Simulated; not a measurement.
Results of a calculation; reference values are marked as such.
Problem. The mean radii <r> (bohr) of the occupied orbitals of an atom or ion are listed with their occupations. Level of theory: Dirac Kohn-Sham, PBE, spin-unpolarised, spherical densities, finite nucleus; Fermi nuclear charge, rms radius of each element as measured or else 0.836 A^(1/3) + 0.57 fm (a radial shooting solver on a logarithmic mesh with Libxc functionals).

| orbital | occ. | <r> |
|---|---|---|
| 1s1/2 | 2 | 0.01411 |
| 2s1/2 | 2 | 0.05847 |
| 2p1/2 | 2 | 0.04746 |
| 2p3/2 | 4 | 0.05741 |
| 3s1/2 | 2 | 0.1521 |
| 3p1/2 | 2 | 0.1430 |
| 3p3/2 | 4 | 0.1609 |
| 3d3/2 | 4 | 0.1390 |
| 3d5/2 | 6 | 0.1443 |
| 4s1/2 | 2 | 0.3313 |
| 4p1/2 | 2 | 0.3298 |
| 4p3/2 | 4 | 0.3656 |
| 4d3/2 | 4 | 0.3632 |
| 4d5/2 | 6 | 0.3740 |
| 4f5/2 | 6 | 0.3651 |
| 4f7/2 | 8 | 0.3705 |
| 5s1/2 | 2 | 0.6859 |
| 5p1/2 | 2 | 0.7113 |
| 5p3/2 | 4 | 0.7798 |
| 5d3/2 | 4 | 0.8511 |
| 5d5/2 | 3 | 0.8716 |

Name the element and its charge. Open shells, if any, fill j = l - 1/2 first.

Solution. Z = 90, thorium, charge +15: Th15+ in [Xe] 4f14 5d7. The 1s radius gives Z: for a bare nucleus <r> = (2 gamma + 1)/(2Z) with gamma = sqrt(1 - (Z/c)^2), 0.01393 bohr for Z = 90, and screening makes it slightly larger (0.01411 here). The occupations add up to 75, and the charge is Z minus that.

Cost: the calculation behind this took 0.21 s of wall time on one thread (processor not recorded).
